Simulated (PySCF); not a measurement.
Several orderings of computed values.

All species are isolated and taken at one optimised geometry (atoms past krypton carry core potentials, spin–orbit coupling is left out). Electronic properties by PySCF.

The conformers computed, where there is a choice (atom-mapped SMILES and torsion angles):
- `[CH3:1][CH2:2][c:3]1[cH:4][cH:5][nH+:6][cH:7][c:8]1[Cl:9]`: C1–C2–C3–C4 96°
- `[CH2:1]=[CH:2][CH2:3][SiH2:4][P:5]([SiH3:6])[SiH3:7]`: C1–C2–C3–Si4 -105°, C2–C3–Si4–P5 -174°, C3–Si4–P5–Si6 -74°
- `[CH3:1][C@H:2]1[CH2:3][C@H:4]([BH2-:5][PH3+:6])[CH2:7]1`: C3–C4–B5–P6 -52°

Question: Rank by lowest triplet excitation (Tamm–Dancoff), lowest first (TDA CAM-B3LYP/def2-SVPD at PBE0-D3(BJ)/def2-SVP geometries).
A. `CCc1cc[nH+]cc1Cl`
B. `[SiH2](P([SiH3])[SiH3])CC=C`
C. `C[CH2][AlH2]`
D. `N#[C][Hg][C]#N`

Answer: A (3.72 eV), B (4.19 eV), C (4.64 eV), D (5.53 eV).

Give the two extremes of that set in kJ/mol.

`CCc1cc[nH+]cc1Cl`: 359 kJ/mol; `N#[C][Hg][C]#N`: 534 kJ/mol.

Question: Rank by HOMO energy, lowest first (CAM-B3LYP/def2-SVPD at PBE0-D3(BJ)/def2-SVP geometries).
A. `C[CH2][AlH2]`
B. `N#[C][Hg][C]#N`
C. `CCC1=C(Cl)C=[NH+]C=C1`
D. `P([SiH3])([SiH3])[SiH2]CC=C`
E. `CP(C)(C)=[Se]`

Answer: C (-13.53 eV), B (-11.54 eV), A (-8.93 eV), D (-8.42 eV), E (-7.12 eV).

Question: Rank by HOMO–LUMO gap, lowest first (CAM-B3LYP/def2-SVPD at PBE0-D3(BJ)/def2-SVP geometries).
A. `N#[C][Hg][C]#N`
B. `CP(C)(=[Se])C`
C. `C[CH2][AlH2]`
D. `C[C@H]1C[C@H]([BH2-][PH3+])C1`

Answer: B (7.95 eV), C (8.55 eV), D (9.67 eV), A (10.16 eV).

Question: Rank by vertical ionisation energy, highest first (ΔSCF CAM-B3LYP/def2-SVPD at PBE0-D3(BJ)/def2-SVP geometries).
A. `CCc1c(c[nH+]cc1)Cl`
B. `C[CH2][AlH2]`
C. `C=CC[SiH2]P([SiH3])[SiH3]`
D. `N#[C][Hg][C]#N`

Answer: A (14.29 eV), D (12.62 eV), B (9.84 eV), C (8.94 eV).

Question: Rank by lowest singlet excitation, highest first (TDDFT CAM-B3LYP/def2-SVPD at PBE0-D3(BJ)/def2-SVP geometries).
A. `C=CC[SiH2]P([SiH3])[SiH3]`
B. `N#[C][Hg][C]#N`
C. `C[C@H]1C[C@H]([BH2-][PH3+])C1`
D. `CP(C)(C)=[Se]`
E. `C[CH2][AlH2]`

Answer: C (7.15 eV), B (6.44 eV), A (6.18 eV), D (5.13 eV), E (4.96 eV).

Give the two extremes of that set as wavelengths.

`C[CH2][AlH2]`: 250 nm; `C[C@H]1C[C@H]([BH2-][PH3+])C1`: 173 nm.

Question: Rank by dipole moment, lowest first (CAM-B3LYP/def2-SVPD at PBE0-D3(BJ)/def2-SVP geometries).
A. `C=CC[SiH2]P([SiH3])[SiH3]`
B. `N#[C][Hg][C]#N`
C. `C[CH2][AlH2]`
D. `CP(C)(C)=[Se]`
E. `C[C@H]1C[C@@H](C1)[BH2-][PH3+]`

Answer: B (0.00 D), A (0.46 D), C (0.71 D), E (3.53 D), D (5.38 D).

By how much do the two ends of that ranking differ?

By 5.38 D, between `CP(C)(C)=[Se]` and `N#[C][Hg][C]#N`.

Cost: 6 timed runs behind this (TDDFT CAM-B3LYP/def2-SVPD; inputs of 5 to 21 atoms) needed 22 s to 4.5 min of wall time each (median 62 s), on one thread of AMD EPYC 9R45 or Intel Xeon 6975P-C (where recorded). Some hosts were shared, so the times are rough.
